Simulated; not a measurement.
Reactions of `[GeH3][SiH2][GeH2][GeH3]`.

Program: an electronic-structure code. Geometries: PBE0-D4/def2-TZVP. ΔE: electronic, gas phase. CCSD(T)/CBS is the MP2 limit (def2-TZVPP, def2-QZVPP) plus CCSD(T) − MP2 in def2-TZVPP, frozen cores. This one scheme is used for every species. DFT in def2-TZVPP. For Ge outer-core shells are correlated without core-valence functions, which leaves a few kJ/mol of doubt a bond. Scalar relativity is left out up to krypton. One conformer a species, not always the lowest.

| reaction | B2PLYP (kJ/mol) | CCSD/CBS(def2) (kJ/mol) | ωB97M-V (kJ/mol) | CCSD(T)/CBS(def2) (kJ/mol) |
| --- | --- | --- | --- | --- |
| `[GeH3][SiH2][GeH2][GeH3]` + `FCCCl` → `ClC[SiH2][GeH3]` + `F[CH2][GeH2][GeH3]` | 43 | 46 | 41 | 46 |
| `[GeH3][SiH2][GeH2][GeH3]` + `[SiH3][SiH2][SiH3]` → `[SiH3][SiH2][SiH2][GeH2][SiH2][GeH3]` + GeH₄ | 13 | 7 | 4 | 3 |
| `[GeH3][SiH2][GeH2][GeH3]` + `[SiH3][GeH2][SiH3]` → `[SiH3][GeH2][SiH2][GeH2][SiH2][GeH3]` + GeH₄ | 12 | 6 | 4 | 2 |
| `[GeH3][SiH2][GeH2][GeH3]` + NH₃ → `N[SiH2][GeH3]` + `[GeH3][GeH3]` | -15 | -9 | -12 | -5 |
| `[GeH3][SiH2][GeH2][GeH3]` → `[SiH3][GeH2][GeH2][GeH3]` | -16 | -15 | -14 | -14 |
| `[GeH3][SiH2][GeH2][GeH3]` + `[GeH3][SiH2][SiH2][SiH2][GeH3]` → `[GeH3][SiH2][SiH2][SiH2][GeH2][GeH3]` + `[GeH3][SiH2][GeH3]` | 0 | -1 | -2 | -2 |
| `[GeH3][SiH2][GeH2][GeH3]` + H₂S → `S[SiH2][GeH3]` + `[GeH3][GeH3]` | -29 | -25 | -28 | -23 |
| `[GeH3][SiH2][GeH2][GeH3]` + `C=C` → `C=C[SiH2][GeH3]` + `[GeH3][GeH3]` | 26 | 31 | 27 | 32 |
| `[GeH3][SiH2][GeH2][GeH3]` + `NCS` → `SC[NH][GeH3]` + `[GeH3][SiH2][GeH3]` | 25 | 29 | 28 | 28 |
| `[GeH3][SiH2][GeH2][GeH3]` → `[GeH3][SiH2][GeH3]` + `[GeH2]` | 196 | 204 | 198 | 210 |

Largest T1 diagnostic: 0.013, for `[SiH3][SiH2][SiH3]`.

Wall times of runs on species here (3 to 20 atoms): PBE0-D4/def2-TZVPP single point (23 runs), 0.25 to 8.5 s each on 2 to 6 threads, plus one NVIDIA H100 GPU for 6 of the runs; PBE0-D4/def2-TZVP vibrational analysis (14 runs), 2.9 s to 5.2 min each on 2 to 4 threads, plus one NVIDIA H100 GPU for 2 of the runs. They ran on various AMD EPYC, Arm Neoverse and Intel Xeon processors (where recorded). Some hosts and some GPUs were shared with other jobs. The program was a development build.
